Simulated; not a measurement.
Basis sets compared for Al(PMe2H)F3 (C₂H₇AlF₃P). Charge 0, multiplicity 1. Geometry PBE0-D4/def2-SVP. The program on 4 threads of Intel Xeon on a shared host; times are rough, and most runs start from earlier orbitals.

```xyz
14

Al   -0.856   -1.923    0.474
P     0.142    0.284    0.555
C     1.709    0.253   -0.372
C    -0.961    1.432   -0.329
H     0.459    0.961    1.759
H     2.439   -0.360    0.177
H     2.118    1.259   -0.542
H     1.500   -0.242   -1.332
H    -1.198    0.963   -1.296
H    -1.897    1.536    0.238
H    -0.505    2.419   -0.486
F    -0.802   -1.849   -1.206
F    -2.366   -1.761    1.162
F     0.218   -2.972    1.198
```

B3LYP takes the VWN-RPA correlation. HSE06 is defined as in plane-wave codes, on full-range PBE exchange.

Binding counts from free atoms (Al doublet, P quartet, C triplet, H doublet, F doublet) in the same basis, without a counterpoise term.

```tsv
level	functions	energy (Eh)	HOMO (eV)	LUMO (eV)	binding per atom (eV)	wall time
HF/STO-3G	50	-949.0832	-8.36	11.36	3.37	0.5 s
HF/6-31G	85	-960.8448	-12.22	3.56	2.67	1.2 s
PBE-D4/def2-SVP	141	-962.8245	-7.29	-0.65	4.05	2.7 s
PBE-D4/def2-TZVP	271	-963.5078	-7.45	-0.99	4.04	4.9 s
B3LYP-D4/6-31G	85	-963.8728	-8.70	0.17	3.73	2.9 s
B3LYP-D4/def2-TZVP	271	-964.2660	-8.62	-0.36	3.99	8.5 s
PBE0-D4/def2-SVP	141	-962.9014	-8.76	0.20	3.97	4.1 s
PBE0-D4/def2-TZVP	271	-963.5764	-8.82	-0.11	3.98	9 s
HSE06-D4/def2-TZVP (with forces)	271	-963.5453	-8.42	-0.49	3.98	14 s
```

Estimate the rows for PBE-D4/def2-TZVPD, PBE0-D4/def2-TZVPD, HSE06-D4/def2-TZVPD.


| level | functions | energy (Eh) | HOMO (eV) | LUMO (eV) | binding per atom (eV) | wall time |
| --- | --- | --- | --- | --- | --- | --- |
| PBE-D4/def2-TZVPD | 343 | -963.5120 | -7.51 | -1.24 | 4.04 | 9.5 s |
| PBE0-D4/def2-TZVPD | 343 | -963.5798 | -8.85 | -0.49 | 3.98 | 16 s |
| HSE06-D4/def2-TZVPD | 343 | -963.5487 | -8.45 | -0.84 | 3.98 | 20 s |
